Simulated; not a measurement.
Reaction (cleavage of the B–Si bond): `CB(F)[SiH3]` + `[NH2][AlH2]` → `CB(F)[NH][AlH2]` + SiH₄

Program: an electronic-structure code. Geometries: PBE0-D4/def2-TZVP. ΔE: electronic, gas phase. CBS: MP2 limit from def2 TZ/QZ plus the TZ coupled-cluster correction, frozen cores. This one scheme is used for every species. DFT in def2-TZVPP. B3LYP here is the variant with VWN-RPA as its local correlation; programs differ in this. HSE06 is defined as in plane-wave codes. Each species was taken in one conformer, which may not be the lowest. Close contacts that the SMILES don't draw, and that count in the energies: Al···F 2.01 Å in `CB(F)[NH][AlH2]`.

`CB(F)[SiH3]`:

Cartesian coordinates in Å:
```
C 1.089 -1.123 0.337
B 0.478 0.307 0.415
F 1.101 1.234 1.140
Si -1.244 0.895 -0.518
H 1.273 -1.394 -0.710
H 2.015 -1.236 0.903
H 0.359 -1.859 0.695
H -2.253 1.329 0.489
H -1.839 -0.204 -1.328
H -0.978 2.050 -1.422
```

`[NH2][AlH2]`:

Cartesian coordinates in Å:
```
N 0.182 0.098 -0.915
Al -0.161 -0.086 0.808
H -0.075 0.897 -1.471
H 0.664 -0.581 -1.482
H -0.931 1.088 1.539
H 0.321 -1.416 1.521
```

`CB(F)[NH][AlH2]`:

```xyz
11

C    -0.900   -0.872    1.422
B    -0.177   -0.161    0.249
F     1.128    0.406    0.546
N    -0.396    0.119   -1.074
Al    1.206    1.009   -1.367
H    -1.876   -1.262    1.129
H    -0.296   -1.703    1.798
H    -1.042   -0.184    2.260
H    -1.222   -0.146   -1.577
H     1.188    2.593   -1.340
H     2.387    0.202   -2.046
```

SiH₄:

```xyz
5

Si    0.000    0.000    0.000
H     0.656   -0.833   -1.039
H     0.967    1.003    0.513
H    -0.452   -0.867    1.117
H    -1.170    0.697   -0.590
```

**Question.** Is it downhill or uphill in electronic energy at CCSD(T)/CBS, and by how much? (Estimate.)

**Answer.** Computed: Downhill: ΔE = -150.1 kJ/mol.

**Question.** What do these levels give: BLYP-D4, B3LYP-D4, HSE06-D4, PBE, r2SCANh, BHLYP, CAM-B3LYP, RPA@PBE/def2-TZVPP, HF/def2-SVP, CCSD(T)/def2-SVP, MP2/def2-QZVPP, CCSD/CBS(def2)? (An estimate is asked.)

**Answer.** The calculation gave: BLYP-D4 -135.8, B3LYP-D4 -142.9, HSE06-D4 -141.0, PBE -131.4, r2SCANh -150.0, BHLYP -149.6, CAM-B3LYP -147.9, RPA@PBE/def2-TZVPP -150.3, HF/def2-SVP -167.3, CCSD(T)/def2-SVP -170.7, MP2/def2-QZVPP -156.9, CCSD/CBS(def2) -149.4 kJ/mol.

Largest T1 diagnostic among the species: 0.013.

From BLYP to BHLYP (50 % exact exchange), in def2-TZVPP and without D4, ΔE moves by −18.1 kJ/mol. Leaving LDA and LC-ωPBE aside and taking each functional with its dispersion term where it has one, the values, not all of them listed here, spread over 20.3 kJ/mol, from ωB97M-V to revPBE-D4. LDA lies −16.6 kJ/mol from PBE without D4.

Wall-clock times of runs on species here (5 to 11 atoms): BLYP-D4/def2-TZVPP single point (4 runs), 0.5 to 2.8 s each; PBE-D4/def2-TZVPP single point (4 runs), 0.6 to 3.3 s each; B3LYP-D4/def2-TZVPP single point (4 runs), 0.65 to 5.5 s each; B97M-V/def2-TZVPP single point (4 runs), 2 to 12 s each; MP2/def2-QZVPP single point (2 runs), 14 to 56 s each; PBE0-D4/def2-TZVP vibrational analysis (4 runs), 9 s to 2.4 min each. They ran on 2 to 4 threads of Arm Neoverse V2 (where recorded). Some hosts were shared, and the program was a development build.
